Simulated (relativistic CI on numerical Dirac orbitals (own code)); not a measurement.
**Np³⁷⁺: q coefficients**

These numbers are calculated, not measured: Dirac-Coulomb-Breit CI, KLI orbitals optimised for each configuration, derivatives by finite differences, unscaled Slater integrals, QED left out (own radial code, finite nucleus).

CI space (outside the closed core [Ar] 3d10 4p6): 4s2 4d10 4f10, 4s2 4d9 4f11, 4s2 4d10 4f8 5s2, 4s 4d10 4f11, 4d10 4f12. Levels of other configurations are missing.

With x = (α/α₀)² − 1 an excitation energy changes as ω = ω₀ + qx; K = 2q/ω₀ is the relative enhancement. Terms are leading LS components, so labels can repeat.

Lowest level 4s2 4d10 4f10 5I_8.

| Level | ω₀ (cm⁻¹) | q (cm⁻¹) |
| --- | --- | --- |
| 4s2 4d10 4f10 3G_5 | 51170.2 | -733.5 |
| 4s2 4d10 4f10 3D_2 | 60377.7 | -3198 |
| 4s2 4d10 4f10 3H_6 | 76666.9 | 17770 |
| 4s2 4d10 4f10 5I_7 | 92115.7 | 96960 |
| 4s2 4d10 4f10 3F_4 | 92479.8 | 11640 |
| 4s2 4d10 4f10 3F_4 | 100339.9 | 9221 |
| 4s2 4d10 4f10 5I_8 | 123488.0 | 85900 |
| 4s2 4d10 4f10 1D_2 | 129857.4 | 36230 |
| 4s2 4d10 4f10 5F_5 | 136791.0 | 103100 |
| 4s2 4d10 4f10 3G_4 | 143126.3 | 94470 |
| 4s2 4d10 4f10 5G_6 | 143933.5 | 100900 |
| 4s2 4d10 4f10 5F_3 | 151892.8 | 97690 |
| 4s2 4d10 4f10 3L_9 | 153587.1 | 87210 |
| 4s2 4d10 4f10 3D_1 | 153916.3 | 95510 |
| 4s2 4d10 4f10 3F_2 | 157484.8 | 83650 |
| 4s2 4d10 4f10 5G_5 | 163834.0 | 105500 |
| 4s2 4d10 4f10 3I_7 | 168161.7 | 98850 |
| 4s2 4d10 4f10 3M_10 | 175960.1 | 88900 |
| 4s2 4d10 4f10 5D_4 | 178742.7 | 103500 |
| 4s2 4d10 4f10 3F_3 | 180231.7 | 99170 |
| 4s2 4d10 4f10 3K_6 | 190788.4 | 103100 |
| 4s2 4d10 4f10 3P_0 | 196262.3 | 47910 |
| 4s2 4d10 4f10 3I_5 | 198015.5 | 98450 |

At this charge energies of transitions that change n are usually good to better than 1 %, and those within a shell (Δn = 0) to a few per cent. Terms inside the open d or f shell come out too wide with unscaled integrals, by 10 to 20 % near the neutral atom and by less at high charge.

Q: Which transition from the lowest level has the largest |K|?

A: 4s2 4d10 4f10 5I_7 at 92115.7 cm⁻¹, K = 2.11.
